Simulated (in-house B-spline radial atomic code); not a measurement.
Checks on a self-consistent run for the dubnium ion Db⁷⁺, [Xe] 4f14 (5d3/2)3 (5d5/2)6 5f13 6s2 6p6. All numbers are computed (Dirac-Hartree-Fock, average of the jj configuration; Fermi nucleus of rms radius 5.95995 fm) with an all-electron radial atomic-structure program (B-spline basis), not measured.

```json
{"orbital": "1s1/2", "q": "2", "ε (Eh)": "-5958.77043", "<1/r>": "159.103", "<r²>": "0.000175786", "small-component weight": "0.17484"}
{"orbital": "2s1/2", "q": "2", "ε (Eh)": "-1185.22402", "<1/r>": "41.6493", "<r²>": "0.00252667", "small-component weight": "0.042429"}
{"orbital": "2p1/2", "q": "2", "ε (Eh)": "-1148.23426", "<1/r>": "41.7867", "<r²>": "0.00167863", "small-component weight": "0.042776"}
{"orbital": "2p3/2", "q": "4", "ε (Eh)": "-869.76958", "<1/r>": "26.5996", "<r²>": "0.00282773", "small-component weight": "0.033831"}
{"orbital": "3s1/2", "q": "2", "ε (Eh)": "-317.95961", "<1/r>": "14.8425", "<r²>": "0.0164993", "small-component weight": "0.014828"}
{"orbital": "3p1/2", "q": "2", "ε (Eh)": "-300.82448", "<1/r>": "14.7828", "<r²>": "0.014595", "small-component weight": "0.014833"}
{"orbital": "3p3/2", "q": "4", "ε (Eh)": "-233.95985", "<1/r>": "10.7563", "<r²>": "0.0205545", "small-component weight": "0.01221"}
{"orbital": "3d3/2", "q": "4", "ε (Eh)": "-207.71293", "<1/r>": "10.6361", "<r²>": "0.0152051", "small-component weight": "0.012063"}
{"orbital": "3d5/2", "q": "6", "ε (Eh)": "-195.50011", "<1/r>": "9.95419", "<r²>": "0.0167442", "small-component weight": "0.01147"}
{"orbital": "4s1/2", "q": "2", "ε (Eh)": "-91.90496", "<1/r>": "6.33793", "<r²>": "0.074669", "small-component weight": "0.0056287"}
{"orbital": "4p1/2", "q": "2", "ε (Eh)": "-83.76579", "<1/r>": "6.23576", "<r²>": "0.0732412", "small-component weight": "0.0055364"}
{"orbital": "4p3/2", "q": "4", "ε (Eh)": "-65.03735", "<1/r>": "4.89631", "<r²>": "0.0973455", "small-component weight": "0.0045868"}
{"orbital": "4d3/2", "q": "4", "ε (Eh)": "-52.35257", "<1/r>": "4.71254", "<r²>": "0.0940363", "small-component weight": "0.0043366"}
{"orbital": "4d5/2", "q": "6", "ε (Eh)": "-49.14555", "<1/r>": "4.4763", "<r²>": "0.100992", "small-component weight": "0.0041237"}
{"orbital": "4f5/2", "q": "6", "ε (Eh)": "-32.48926", "<1/r>": "4.23864", "<r²>": "0.0890769", "small-component weight": "0.0037527"}
{"orbital": "4f7/2", "q": "8", "ε (Eh)": "-31.58825", "<1/r>": "4.14811", "<r²>": "0.0923465", "small-component weight": "0.0036597"}
{"orbital": "5s1/2", "q": "2", "ε (Eh)": "-25.57708", "<1/r>": "2.876", "<r²>": "0.300435", "small-component weight": "0.0019874"}
{"orbital": "5p1/2", "q": "2", "ε (Eh)": "-21.95652", "<1/r>": "2.76932", "<r²>": "0.316632", "small-component weight": "0.0018873"}
{"orbital": "5p3/2", "q": "4", "ε (Eh)": "-17.00127", "<1/r>": "2.26199", "<r²>": "0.417582", "small-component weight": "0.0015203"}
{"orbital": "5d3/2", "q": "3", "ε (Eh)": "-11.75397", "<1/r>": "2.05246", "<r²>": "0.489513", "small-component weight": "0.0012972"}
{"orbital": "5d5/2", "q": "6", "ε (Eh)": "-11.00629", "<1/r>": "1.952", "<r²>": "0.528055", "small-component weight": "0.0012077"}
{"orbital": "5f5/2", "q": "5.5714", "ε (Eh)": "-4.85419", "<1/r>": "1.55502", "<r²>": "0.809905", "small-component weight": "0.00080806"}
{"orbital": "5f7/2", "q": "7.4286", "ε (Eh)": "-4.78609", "<1/r>": "1.52573", "<r²>": "0.836287", "small-component weight": "0.00078476"}
{"orbital": "6s1/2", "q": "2", "ε (Eh)": "-7.01827", "<1/r>": "1.26504", "<r²>": "1.31033", "small-component weight": "0.00055726"}
{"orbital": "6p1/2", "q": "2", "ε (Eh)": "-5.70531", "<1/r>": "1.17199", "<r²>": "1.50019", "small-component weight": "0.00049152"}
{"orbital": "6p3/2", "q": "4", "ε (Eh)": "-4.63538", "<1/r>": "0.965921", "<r²>": "2.02678", "small-component weight": "0.00036627"}
```

Electron-electron repulsion V_ee = 13504.9292 hartree.

(1) What total energy follows from the eigenvalues?

(2) Does the Dirac virial theorem hold?

(3) What diamagnetic shielding (Lamb formula) and susceptibility (Langevin formula) do the radii give?

Answers

(1) The eigenvalues count the repulsion twice, so E = Σqε - V_ee = -26175.171 - 13504.929 = -39680.100 hartree; the run printed -39680.100.

(2) For a point nucleus E = -2c²Σq·w, with w the small-component weight. Here Σq·w = 1.0541 and c = 137.0360, so the ratio E/(-2c²Σq·w) is 1.002321; the finite nucleus accounts for the departure from 1.

(3) σ = (α²/3)Σq<1/r> = 1012.02/(3·137.036²) = 17964 ppm, and χ = -0.79199×10⁻⁶·Σq<r²> = -27.93×10⁻⁶ cm³/mol with Σq<r²> = 35.261 bohr². Both are non-relativistic formulas without the paramagnetism of open shells; for so heavy an element the full relativistic shielding is larger by tens of per cent and can be twice as large.

Timing: the calculation behind this took 1.6 s of wall time on one thread (processor not recorded).
